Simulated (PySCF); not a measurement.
C₂H₇N₂, multiplicity 2. Atoms are numbered in the order given.

```xyz
11

N      1.9127    -0.0696    -0.4511
C      0.7226    -0.1869     0.3269
C     -0.5791     0.1997    -0.3701
N     -1.7070     0.0005     0.5154
H      1.6708    -0.3671    -1.4090
H      0.8390     0.3933     1.2618
H      0.6192    -1.2447     0.6570
H     -0.7065    -0.4542    -1.2513
H     -0.4716     1.2335    -0.7647
H     -1.6703     0.6648     1.2869
H     -2.5817     0.1809     0.0286
```
Charge 0, spin multiplicity 2.

Coordinates come from a PBE0-D3(BJ)/def2-SVP optimisation. The isomer is the one that the SMILES or the coordinates give; other isomers of the formula were not compared. One conformer was computed; it need not be the lowest.

All values below come from PBE/def2-TZVP (PySCF).

Isolated molecule, no solvent.

```
Property                                                                                                         Value
---------------------------------------------------------------------------------------------  -----------------------
total energy                                                                                        -189.67965 hartree
α spin, highest occupied and lowest empty level                                                      -5.65 and 0.12 eV
β spin, highest occupied and lowest empty level                                                     -5.60 and -3.66 eV
dipole moment                                                                                                   2.38 D
quadrupole, principal values (traceless, Buckingham form, about the centre of nuclear charge)    -8.88, 1.71, 7.17 D·Å
mean static polarisability                                                                        43.7 bohr³ (6.48 Å³)
polarisability, principal values                                                                37.0, 42.2, 51.9 bohr³
⟨S²⟩                                                                                           0.753 (pure state 0.75)
```
